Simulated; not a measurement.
Species: the rutherfordium ion Rf5+. Configuration: [Rn] 5f13. Calculated with a radial shooting solver on a logarithmic mesh with Libxc functionals: non-relativistic Kohn-Sham, LB94 model potential, spin-polarised, spherical densities, point nucleus; open shells are filled with parallel spins first (spin-orbit coupling, left out, can overturn this in heavy ions); relativity is left out, which matters for an element this heavy.

Normalised radial functions P(r) = r R(r), r in bohr:

```
   r/bohr * 5d down (the largest magnitude, 1.42, reaches the edge; | marks zero)
 0.002153                             *
 0.002894                             *
 0.003891                             *
 0.005232                             *
  0.00709                             *
 0.009533                             *
  0.01282                             |*
  0.01737                             |*
  0.02335                             | *
   0.0314                             |   *
  0.04255                             |      *
  0.05721                             |         *
  0.07692                             |          *
   0.1034                             |       *
   0.1402                            *|
   0.1884                 *           |
   0.2533              *              |
   0.3433                           * |
   0.4616                             |                *
   0.6206                             |                          *
   0.8411                             |                    *
    1.131                             |         *
     1.52                             |  *
    2.044                             *
     2.77                             *
    3.725                             *
    5.008                             *
```

5d down: eigenvalue -242.60 eV, 2 radial nodes at r = 0.136, 0.356 bohr, <r> = 0.690 bohr, 90 % of the charge inside 0.997 bohr.

Timing: the calculation behind this took 0.37 s of wall time on one thread (processor not recorded).
